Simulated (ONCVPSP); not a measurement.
# Pu (Z = 94): excitation energies, all-electron against ONCV

plutonium, optimised norm-conserving Vanderbilt (ONCV), made with ONCVPSP 4.0.1 (PBE, non-relativistic). Core [Xe] 4f14 5d10, reference 5f6 6s2 6p6 7s1.5 (charge +0.5). Waves: 6s+7s: rc 3.20 bohr, ncon 3, nbas 6, qcut 4.7 1/bohr, 3 projectors, debl 1.3 Ha; 6p: rc 2.70 bohr, ncon 4, nbas 8, qcut 6.3 1/bohr, 2 projectors, debl 2.9 Ha; d scattering state at 0.16 Ha: rc 3.40 bohr, ncon 4, nbas 7, qcut 2.9 1/bohr, 2 projectors, debl 1.8 Ha; 5f: rc 1.25 bohr, ncon 4, nbas 8, qcut 15.4 1/bohr, 2 projectors, debl 1.6 Ha. Local part: polynomial inside 1.00 bohr (lpopt 5, dvloc0 1 Ha). Core correction: Teter function, fcfact 5.75, rcfact 1.25.

In the d channel the program set the typed energies aside and used -0.190, 1.610 Ha.

Energies are relative to the spin-unpolarised reference configuration 5f6 6s2 6p6 7s1.5; without spin polarisation the order of configurations can differ from experiment.

Q: Give the all-electron excitation energy and the error of the potential for: 5f6 6s2 6p6 7s2; 5f6 6s2 6p6 7s1; 5f6 6s2 6p6 7s0; 5f6 6s2 6p6 7s1 7p1.

A:

```tsv
valence configuration	charge	ΔE all-electron (eV)	error AE − PS (meV)
5f6 6s2 6p6 7s2	0	-2.125	0.0
5f6 6s2 6p6 7s1	+1	3.207	0.0
5f6 6s2 6p6 7s0	+2	13.124	-0.2
5f6 6s2 6p6 7s1 7p1	0	-0.222	+0.7
```

Levels in the configuration 5f6 6s2 6p6 7s1:

```json
{"level": "5f", "all-electron (eV)": "-13.859", "pseudo (eV)": "-13.866"}
{"level": "6s", "all-electron (eV)": "-40.630", "pseudo (eV)": "-40.634"}
{"level": "6p", "all-electron (eV)": "-26.578", "pseudo (eV)": "-26.577"}
{"level": "7s", "all-electron (eV)": "-7.537", "pseudo (eV)": "-7.537"}
```

Note: ghosts flagged at negative energy: s at -338.4 eV, p at -159.1 eV, d at -142.4 eV; GHOST(+) flagged for s at 105.3 eV. A true bound ghost makes a file unfit for plane-wave use.

The ONCVPSP run behind this took 8.1 s on one thread (processor not recorded).
